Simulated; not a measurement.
B II, 4 electrons, occupied as [He] 2s2 (the NIST ground configuration).

Calculated with a radial shooting solver on a logarithmic mesh with Libxc functionals: non-relativistic Kohn-Sham, PBEsol, spin-unpolarised, spherical densities, point nucleus.

Energy parts (eV):
part                     energy
total                  -657.509
kinetic                 654.917
electron-nucleus      -1480.742
Hartree                 260.884
exchange-correlation    -92.569

Orbitals (lengths in bohr, moments of r in powers of bohr):
| orbital | occ. | eigenvalue (eV) | <r> | <r^2> |
|---|---|---|---|---|
| 1s | 2 | -192.4806 | 0.3301 | 0.1479 |
| 2s | 2 | -19.3726 | 1.785 | 3.773 |
| 2p | 0 | -13.2490 | 1.846 | 4.215 |

The highest occupied level is 2s at -19.373 eV. For comparison, the ionisation energy in NIST's Atomic Spectra Database is 25.155 eV (measured). In exact Kohn-Sham theory the highest level is minus the ionisation energy, but local and semilocal functionals leave it too shallow, through self-interaction and a potential that decays too fast; potentials with the right tail come closer. The electron density at the nucleus is 72.51 e/bohr^3. The density falls to 0.001 e/bohr^3 at r = 3.33 bohr.

The calculation behind this took 0.04 s on one thread (processor not recorded).
